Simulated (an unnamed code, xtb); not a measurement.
Molecule: CaO (charge 0, singlet). SMILES: [O]=[Ca]

Atoms: Ca1, O2. Bonds: Ca1-O2.

Optimised bond lengths (Å) and angles (degrees) at several levels: GFN-FF with xtb; SVWN5/def2-TZVP with the unnamed code; PBE/def2-TZVP with the unnamed code; r2SCAN/def2-TZVP with the unnamed code; PBE0/def2-TZVP with the unnamed code; wB97X-V/def2-TZVP with the unnamed code; MP2/def2-TZVP with the unnamed code (frozen core of 10 orbitals, so the Ca 3s and 3p semicore shells are not correlated).

```json
[
 {"coordinate": "Ca1-O2", "GFN-FF": "1.865", "SVWN5/def2-TZVP": "1.798", "PBE/def2-TZVP": "1.826", "r2SCAN/def2-TZVP": "(withheld)", "PBE0/def2-TZVP": "1.805", "wB97X-V/def2-TZVP": "1.804", "MP2/def2-TZVP": "1.891"}
]
```

Problem. Fill in the missing entries.

Solution. 
- Ca1-O2, r2SCAN/def2-TZVP: 1.814
